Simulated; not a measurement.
**Relaxing a trial structure of CH2ClGeSi+**

The starting geometry of this gas-phase singlet was optimised with GFN2-xTB.

| atom | x (Å) | y (Å) | z (Å) |
| --- | --- | --- | --- |
| C | -1.6346 | -0.9132 | -0.6584 |
| Cl | -3.0902 | 1.5725 | -0.2097 |
| Ge | -2.7887 | 0.0108 | -1.9947 |
| Si | -1.7269 | 0.1193 | 0.7844 |
| H | -1.0656 | -1.8304 | -0.7446 |
| H | -1.5653 | 0.6968 | 2.1142 |

Predict what becomes of its bonds when it is optimised with r2SCAN-D4/def2-SVP.

A bond breaks, leaving `Cl[SiH+][CH]=[Ge]`. Contacts that open: Cl2–Ge3 (2.39 → 3.84 Å).

The energy falls by 0.61 eV over 13 steps:

| step | E − E(last) (eV) |
| --- | --- |
| 1 | 0.614 |
| 2 | 0.348 |
| 4 | 0.075 |
| 5 | 0.045 |
| 6 | 0.027 |
| 8 | 0.004 |
| 9 | 0.001 |
| 10 | 0.000 |
| 12 | 0.000 |
| 13 | 0.000 |

Final geometry (Å):

```xyz
6

C    -1.7589   -0.7556   -0.7061
Cl   -3.1487    1.9935    0.3229
Ge   -2.5123   -0.6510   -2.3899
Si   -1.9755    0.3823    0.6001
H    -1.1010   -1.6158   -0.4801
H    -1.3748    0.3023    1.9444
```

No frequencies were run, so the end isn't proven a minimum. Run with an electronic-structure code, 36 s on 2 threads of Arm Neoverse V2, with other jobs on the host.
